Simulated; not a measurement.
`C[CH2][AlH][CH3]` + H₂S → `[CH3][AlH][SH]` + `CC` at 500 K and 1 bar (ligand exchange at the Al–C bond).

Gas-phase electronic energies from the program, PBE0-D4/def2-TZVP geometries. CBS: MP2 limit from def2 TZ/QZ plus the TZ coupled-cluster correction, frozen cores. This one scheme is used for every species. One conformer a species, not always the lowest.

| species | CCSD(T)/CBS energy (Eh) | H − E (kJ/mol) | S (J/(mol·K)) |
| --- | --- | --- | --- |
| `C[CH2][AlH][CH3]` | -361.58986 | 328.9 | 428.5 |
| H₂S | -398.97279 | 57.0 | 224.0 |
| `[CH3][AlH][SH]` | -680.89694 | 174.5 | 371.2 |
| `CC` | -79.71954 | 220.5 | 259.9 |

H − E and S are ideal-gas, rigid-rotor, harmonic terms from PBE0-D4/def2-TZVP, for one conformer and one mirror image of each species. 1 Eh = 2625.50 kJ/mol, R = 8.31446 J/(mol·K).

Question: By hand: ΔE, ΔH, ΔS and ΔG.

Answer: ΔE = (-680.89694) + (-79.71954) − (-361.58986) − (-398.97279) = -0.05383 Eh = -141.3 kJ/mol. Δ(H − E) = 174.5 + 220.5 − 328.9 − 57.0 = 9.1, so ΔH = -132.2 kJ/mol. ΔS = 371.2 + 259.9 − 428.5 − 224.0 = -21.4 J/(mol·K). ΔG = -132.2 − 500 × (-21.4)/1000 = -121.5 kJ/mol.

Question: By hand: the equilibrium constant, and the temperature at which ΔG would vanish if ΔH and ΔS stayed fixed.

Answer: log₁₀ K = −ΔG/(RT ln 10) = 12.7. ΔG = 0 at ΔH/ΔS = 6178 K, far beyond where these terms or the molecules hold.

ΔH outweighs TΔS. A doubt of 5 kJ/mol in ΔE shifts log₁₀ K by 0.5 here. Other conformers and mirror images would add mixing entropy, several J/(mol·K) or more a flexible species. Modes under 60 cm⁻¹, often nearly free rotors, make the harmonic entropy too high. These are equilibria of isolated gas molecules and say nothing of rates. Largest T1 diagnostic: 0.010 (customary marks: 0.02 for closed shells, 0.045 for open ones).

Wall times of runs on species here (3 to 13 atoms): PBE0-D4/def2-TZVP relaxation (4 runs), 0.6 to 45 s each; PBE0-D4/def2-TZVP vibrational analysis (4 runs), 2.9 s to 2.4 min each. They ran on 2 to 4 threads of Intel Xeon at 2.8 GHz (where recorded). Some hosts were shared, and the program was a development build.
